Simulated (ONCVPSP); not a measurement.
## What one change does to a pseudopotential (thorium, ONCV)

Th, optimised norm-conserving Vanderbilt (ONCV), made with ONCVPSP 4.0.1 (PBE, scalar-relativistic). Core [Xe] 4f14 5d10, reference 6s2 6p6 6d2 7s2. Waves: 6s+7s: rc 2.80 bohr, ncon 3, nbas 7, qcut 5.1 1/bohr, 2 projectors; 6p: rc 2.50 bohr, ncon 4, nbas 8, qcut 4.4 1/bohr, 2 projectors, debl 1.9 Ha; 6d: rc 3.90 bohr, ncon 4, nbas 9, qcut 3.6 1/bohr, 2 projectors, debl 3.1 Ha; f scattering state at 0.39 Ha: rc 4.10 bohr, ncon 4, nbas 9, qcut 2.9 1/bohr, 2 projectors, debl 2.6 Ha. Local part: polynomial inside 1.80 bohr (lpopt 5, dvloc0 -1 Ha). Core correction: none.

In the f channel the program set the typed energies aside and used -0.140, 2.460 Ha.

Change: local potential polynomial inside 1.80 bohr (lpopt 5, dvloc0 2 Ha).

Cutoffs: the cutoffs (Ha) at which the residual kinetic energy of the hardest occupied pseudo-wave falls to 1 and 0.1 mHa per electron; they do not see the model core or the augmentation charge, which bear on the density cutoff. Errors are all-electron minus pseudo energies relative to the spin-unpolarised reference configuration.

**Question.** Predict the effect on cutoff, ghosts and configuration errors.

**Answer.** The potential gets neither clearly harder nor softer (7.6 Ha and 9.5 Ha → 7.6 Ha and 9.5 Ha); the lowest positive-energy flag moves from s at 12.0 eV to s at 56.1 eV; the errors of the 4 common tests hardly move; the range in which the s phases agree widens (upper end 0.4 → 1.9); neither file shows a bound ghost.

| quantity | base | changed |
| --- | --- | --- |
| cutoff, loose | 7.6 Ha | 7.6 Ha |
| cutoff, tight | 9.5 Ha | 9.5 Ha |
| bound ghosts | none | none |
| GHOST(+) flags under 300 eV | s at 12.0 eV, f at 61.7 eV, p at 98.8 eV, d at 149.4 eV | s at 56.1 eV, f at 71.5 eV |
| error for 6s2 6p6 6d2 7s1, meV [ΔE 6.89 eV] | -4.1 | -4.1 |
| error for 6s2 6p6 6d2 7s0, meV [ΔE 19.07 eV] | -16 | -16 |
| error for 6s2 6p6 6d1 7s0, meV [ΔE 37.89 eV] | -1.9 | -2.0 |
| error for 6s1 6p6 6d2 7s2, meV [ΔE 50.84 eV] | -225 | -240 |
| s: phases at 2.83 bohr within 0.05 rad from the reference energy up to (Ha; the scan ends near 5) | 0.4 | 1.9 |
| p: phases at 2.55 bohr within 0.05 rad from the reference energy up to (Ha; the scan ends near 5) | 3.1 | 4.0 |
| d: phases at 3.96 bohr within 0.05 rad from the reference energy up to (Ha; the scan ends near 5) | 0.6 | 0.6 |
| f: phases at 4.16 bohr within 0.05 rad from the reference energy up to (Ha; the scan ends near 5) | -0.1 | -0.1 |

Base: The cutoffs count occupied waves only; projector 2 of the f channel, the hardest unoccupied one, needs 23 Ha at the loose tolerance. Changed file: The cutoffs count occupied waves only; projector 2 of the f channel, the hardest unoccupied one, needs 23 Ha at the loose tolerance.

Time and hardware: of two timed runs behind this, the shorter needed 5.5 s of wall time and the longer 5.7 s, on one thread (processor not recorded).
